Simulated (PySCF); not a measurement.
**Finite-field polarisability of C- (carbon, charge -1)**

[He] 2s2 2p3, high-spin 4S determinant. Computed with PySCF 2.14 in def2-TZVPPD (6s3p3d1f, 37 functions), with the non-relativistic Hamiltonian (point nucleus). Frozen: 1s2. Energy changes in a uniform field (μhartree):

| axis | F (au) | HF | MP2 | CCSD | CCSD(T) |
| --- | --- | --- | --- | --- | --- |
| x | 0.0026 | -100.273 | -104.561 | -105.928 | -107.510 |
| x | 0.0052 | -401.203 | -418.242 | -423.721 | -430.025 |

(1) Derive α along x at CCSD(T) from the two fields.

(2) And the mean polarisability at each level?

The polarisability of an anion needs two sets of diffuse s and p functions; this basis lacks them, so these values show the method and not the converged property.

Results:

(1) With ΔE = −αF²/2 − γF⁴/24, α = −(16 ΔE(F) − ΔE(2F))/(6F²) = 31.81 bohr³.

(2) HF 29.66, MP2 30.94, CCSD 31.34, CCSD(T) 31.81 bohr³.
